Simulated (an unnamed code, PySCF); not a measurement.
Gas-phase reaction R1 → P1 + P2 + P3, each structure at its B3LYP-D3(BJ)/def2-SVP stationary point, reached from a drawn start (curvature not checked).
R1, H9NO5Si (SMILES N[Si](O)(O)O.O.O) (charge 0, multiplicity 1):
```tsv
atom	x (Å)	y (Å)	z (Å)
N	0.7528	0.3648	-1.5204
Si	-0.7339	0.7484	-0.6648
O	-0.3326	1.7474	0.5834
O	-1.7484	1.4716	-1.7486
O	-1.4223	-0.6505	-0.1048
H	0.6281	-0.0454	-2.4462
H	1.3763	1.1670	-1.6135
H	-0.1031	1.2355	1.3841
H	-2.6537	1.6075	-1.4440
H	-1.1656	-0.8152	0.8231
O	0.1317	-0.4678	2.1680
H	0.2833	-0.7448	3.0798
H	0.8316	-0.9087	1.6068
O	1.6347	-1.5691	0.2944
H	1.0312	-2.2696	0.0060
H	1.4899	-0.8710	-0.4031
```
P1, H4O4Si (SMILES O[Si](O)(O)O) (charge 0, multiplicity 1):
```xyz
9

O      0.7111     1.2092    -0.8728
Si     0.0000     0.0000     0.0000
O     -1.0486     0.7366     1.0429
O     -0.6751    -1.0304    -1.1010
O      1.0125    -0.9154     0.9309
H      0.8517     2.0362    -0.3969
H     -1.2850     0.2231     1.8243
H     -1.0165    -0.6154    -1.9019
H      1.4497    -1.6439     0.4744
```
P2, NH3 (SMILES N) (charge 0, multiplicity 1):
```xyz
4

N      0.0000     0.0000     0.3062
H      0.0000     0.9375    -0.1021
H      0.8119    -0.4688    -0.1020
H     -0.8119    -0.4688    -0.1020
```
P3, H2O (SMILES O) (charge 0, multiplicity 1):
```xyz
3

O      0.0000     0.0000     0.4008
H      0.0000     0.7570    -0.2004
H      0.0000    -0.7570    -0.2004
```

P less R. No zero-point or thermal terms. One arrangement of each flexible species, with no search for the lowest. No counterpoise correction.

Run with the unnamed code; PySCF for the D3/D4 terms. Each number belongs to the level named beside it.

### Question
One of these levels gives 10.23 kcal/mol for the reaction energy. Which?
A) wB97M-V/def2-TZVPPD
B) B3LYP-D3(BJ)/def2-TZVPPD
C) r2SCAN-D4/def2-TZVPPD

### Answer
C, r2SCAN-D4/def2-TZVPPD. The others give 9.40 (B3LYP-D3(BJ)/def2-TZVPPD), 8.41 (wB97M-V/def2-TZVPPD)
